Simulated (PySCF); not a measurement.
Symmetry of computed structures. Level of theory: PBE0-D3(BJ)/def2-SVP geometry optimisation, gas phase (PySCF 2.14.0). The symmetry is that of the one conformer found, every atom within 0.08 Å of its image; none is proved a minimum here.

(1) Point group, rotor type and polarity of `[F:1][c:2]1[cH:3][cH:4][n:5][s:6]1`?

(2) Point group, rotor type and polarity of `[CH3:1][CH2:2][GeH2:3][Br:4]` with C1–C2–Ge3–Br4 -62°?

(3) What symmetry has HC6S radical (`C#CC#CC#C[S]`)?

(4) What symmetry has `[CH3:1][CH:2]1[CH2:3][SiH2:4][SiH2:5][CH2:6]1` with C1–C2–C3–Si4 -177°, C2–C3–Si4–Si5 27°, C3–Si4–Si5–C6 0°, Si4–Si5–C6–C2 -27°?

(5) `[GeH3:1][CH:2]1[CH2:3][CH2:4]1`: symmetry, top, dipole?

## Answers

(1) Cs; asymmetric top; symmetry number 1; 2 operations, which sort the 8 atoms into 8 sets; dipole 1.64 D, in the ab plane, which is the mirror; A, B, C = 5709, 3233, 2064 MHz; heavy atoms equivalent by symmetry: none.

(2) C1; asymmetric top; symmetry number 1; this conformer is chiral (no improper operation); dipole 2.48 D.

(3) C∞v; linear; symmetry number 1; dipole 1.95 D, along the axis.

(4) Cs; asymmetric top; symmetry number 1; 2 operations, which sort the 18 atoms into 11 sets; dipole 1.12 D, in the ac plane, which is the mirror; A, B, C = 3175, 1819, 1247 MHz.

(5) Cs; near-prolate asymmetric top; symmetry number 1; 2 operations, which sort the 12 atoms into 8 sets; dipole 0.81 D, in the ac plane, which is the mirror; A, B, C = 13845, 2423, 2317 MHz; heavy atoms equivalent by symmetry: C3/C4.

Cost: 5 timed runs behind this (PBE0-D3(BJ)/def2-SVP geometry optimisation; inputs of 8 to 18 atoms) needed 19 to 46 s of wall time each (median 39 s), on one thread of Arm Neoverse V1 (where recorded). Some hosts were shared with other jobs, which can slow a run.
